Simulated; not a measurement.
Total energies of mer-MoBr3(py)3 (C15H15Br3MoN3) from the program at PBE-D4/def2-TZVP, gas phase (1 Eh = 27.2114 eV = 2625.5 kJ/mol). The reference geometry is relaxed at r2SCAN-D4/def2-SVP.

```xyz
37

Mo   -0.488   -0.571   -0.813
Br   -2.405   -1.037    0.851
Br    1.552    0.038   -2.272
Br   -1.605   -1.878   -2.677
N     0.488    0.573    0.818
C     1.807    0.427    1.074
C     2.452    1.119    2.095
C     1.719    2.015    2.877
C     0.358    2.175    2.607
C    -0.221    1.433    1.581
H     2.348   -0.254    0.412
H     3.519    0.956    2.262
H     2.201    2.579    3.682
H    -0.262    2.862    3.188
H    -1.290    1.496    1.361
N     0.563   -2.372   -0.126
C     0.606   -2.708    1.180
C     1.278   -3.838    1.638
C     1.924   -4.662    0.714
C     1.871   -4.320   -0.638
C     1.186   -3.170   -1.022
H     0.057   -2.050    1.860
H     1.280   -4.065    2.707
H     2.455   -5.560    1.043
H     2.353   -4.934   -1.402
H     1.115   -2.858   -2.066
N    -1.504    1.271   -1.442
C    -0.835    2.437   -1.566
C    -1.461    3.619   -1.954
C    -2.829    3.599   -2.237
C    -3.518    2.390   -2.117
C    -2.827    1.250   -1.717
H     0.239    2.394   -1.367
H    -0.873    4.535   -2.041
H    -3.348    4.509   -2.550
H    -4.587    2.319   -2.333
H    -3.319    0.281   -1.609
```

```
                 state                       geometry  energy (Eh)
      charge 0 quartet                      reference  -8534.05132
      charge 1 triplet                      reference  -8533.82539
      charge 1 triplet  relaxed at r2SCAN-D4/def2-SVP  -8533.83270
     charge -1 triplet                      reference  -8534.11034
     charge -1 triplet  relaxed at r2SCAN-D4/def2-SVP  -8534.11524
 free Mo atom (septet)                              –    -68.12409
free Br atom (doublet)                              –  -2573.72072
 free N atom (quartet)                              –    -54.53214
 free C atom (triplet)                              –    -37.79597
 free H atom (doublet)                              –     -0.49962
```

In the def2 sets Mo takes a core potential; there is no spin–orbit coupling. Single mean-field runs in def2-TZVP are fitted with def2-universal-jkfit.

Work out the vertical ionisation energy to the triplet.

E(charge 1 triplet) − E(charge 0 quartet) = -8533.82539 − (-8534.05132) = 0.22593 Eh = 6.15 eV. For comparison, −ε of the highest occupied level of the spin that leaves is 4.06 eV at this level, 2.09 eV less.

Work out the vertical electron affinity, to the triplet.

E(charge 0 quartet) − E(charge -1 triplet) = -8534.05132 − (-8534.11034) = 0.05902 Eh = 1.61 eV. The basis lacks diffuse functions, which makes affinities too small.

Give the fundamental gap IE − EA, the Mulliken electronegativity (IE + EA)/2 and the hardness (IE − EA)/2.

From the values in Eh: IE − EA = 0.22593 − 0.05902 = 0.16691 Eh = 4.54 eV; (IE + EA)/2 = 3.88 eV; (IE − EA)/2 = 2.27 eV.

How much does the charge 1 triplet relax, and what is the adiabatic ionisation energy?

Relaxation: -8533.82539 − (-8533.83270) = 0.00731 Eh = 0.20 eV. Adiabatic ionisation energy: 0.21862 Eh = 5.95 eV, without zero-point energy. 

How much does the charge -1 triplet relax, and what is the adiabatic electron affinity?

Relaxation: -8534.11034 − (-8534.11524) = 0.00490 Eh = 0.13 eV. Adiabatic electron affinity: 0.06392 Eh = 1.74 eV, without zero-point energy. 

What is the binding energy per atom against free atoms?

Atoms: 1 × (-68.12409) + 3 × (-2573.72072) + 3 × (-54.53214) + 15 × (-37.79597) + 15 × (-0.49962) = -8527.31652 Eh. Binding: -8527.31652 − (-8534.05132) = 6.73480 Eh = 183.26 eV, or 4.95 eV for each of 37 atoms (no zero-point energy, no counterpoise term).

At PBE-D4/def2-TZVP the charge -1 triplet is spin-contaminated (final ⟨S²⟩ up to 2.12, 2.00 for a pure state). At PBE-D4/def2-TZVP the highest occupied level of the charge -1 triplet lies above zero (up to 0.11 eV). By energy differences its removal costs 1.61 eV (vertical, to the charge 0 quartet, at PBE-D4/def2-TZVP); self-interaction error and the lack of diffuse functions both raise the level.   The doublet lies 0.39 eV above the quartet at this level but is left out (at the level of its geometry, ⟨S²⟩ 1.65, where a pure state has 0.75).

Cost: 5 timed runs behind this (PBE-D4/def2-TZVP single point; inputs of 37 atoms) needed 15 to 27 s of wall time each (median 18 s), on one NVIDIA H100 GPU, with 2 threads of AMD EPYC 7R13. Launch command: `dft run in.yaml --threads 2 --pin off --events-out ev --progress --plain --max-ram 32768MiB --backend cuda --devices 0, --max-vram 18GiB`. The hosts and some GPUs were shared with other jobs. The program was a development build.
